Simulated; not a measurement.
Reaction (formal exchange of groups at a B–Si bond): `C[SiH2][BH][ZnH]` + `O[SiH3]` → `O[SiH2][BH][ZnH]` + `C[SiH3]`

Calculated with an electronic-structure code (gas phase, PBE0-D4/def2-TZVP geometries, no zero-point term in ΔE). CCSD(T)/CBS is the MP2 limit (def2-TZVPP, def2-QZVPP) plus CCSD(T) − MP2 in def2-TZVPP, frozen cores. This one scheme is used for every species. Functionals use def2-TZVPP. Scalar relativity is left out up to krypton. Each species was taken in one conformer, which may not be the lowest.

| level | ΔE (kcal/mol) |
| --- | --- |
| r2SCAN-D4 | -1.8 |
| B2PLYP | -2.0 |
| PBE | -2.0 |
| SCS-MP2/def2-QZVPP | -1.6 |

Q: What does CCSD(T)/CBS give? (Best estimate.)

A: Computed: -1.7 kcal/mol. The listed levels differ from it by -0.1, -0.3, -0.3, 0.1 kcal/mol.

Largest T1 diagnostic among the species: 0.014.

Wall times of runs on species here: PBE0-D4/def2-TZVP relaxation (4 runs), 2.9 to 51 s each. They ran on 2 to 4 threads of Arm Neoverse V1 or Arm Neoverse V2 (where recorded). Some shared hosts; development build.
